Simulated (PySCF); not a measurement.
Ga(F)2(OH)(NH3) (F2GaH4NO), SMILES N.[OH][Ga]([F])[F] (of its parts, which are bonded in the computed structure), neutral, multiplicity 1.

Coordinates come from a PBE0-D3(BJ)/def2-SVP optimisation. The structure was generated by enumeration; whether it is a known compound was not checked. The values are those of a single conformer.

Two levels are set side by side: PBE/def2-TZVP (PySCF) and PBE0/def2-TZVP (PySCF). Same geometry, gas phase. Differences are taken from unrounded values.

```
quantity                      PBE0
---------------------------  -----
orbital gap (eV)              8.03
highest occupied level (eV)  -8.51
lowest empty level (eV)      -0.48
dipole moment (D)             4.98
mean polarisability (bohr³)   36.1
```

Question: What does PBE give, and how far is it from PBE0? (The exact figures need the calculation; the answer reports its results.)

Answer: 
```json
[
 {"quantity": "orbital gap (eV)", "PBE": "5.36", "PBE minus PBE0": "-2.67"},
 {"quantity": "highest occupied level (eV)", "PBE": "-6.72", "PBE minus PBE0": "1.79"},
 {"quantity": "lowest empty level (eV)", "PBE": "-1.36", "PBE minus PBE0": "-0.89"},
 {"quantity": "dipole moment (D)", "PBE": "4.94", "PBE minus PBE0": "-0.04"},
 {"quantity": "mean polarisability (bohr³)", "PBE": "39.0", "PBE minus PBE0": "2.8"}
]
```

Without exact exchange PBE keeps part of each electron's self-repulsion, which lifts occupied levels and narrows the gap. PBE's more diffuse valence density responds more strongly to a field. Differences between two approximate levels are no errors against the true value.

Rough cost on one machine, each run with all the roots and properties that it gave: PBE0 against PBE within a factor of 2.
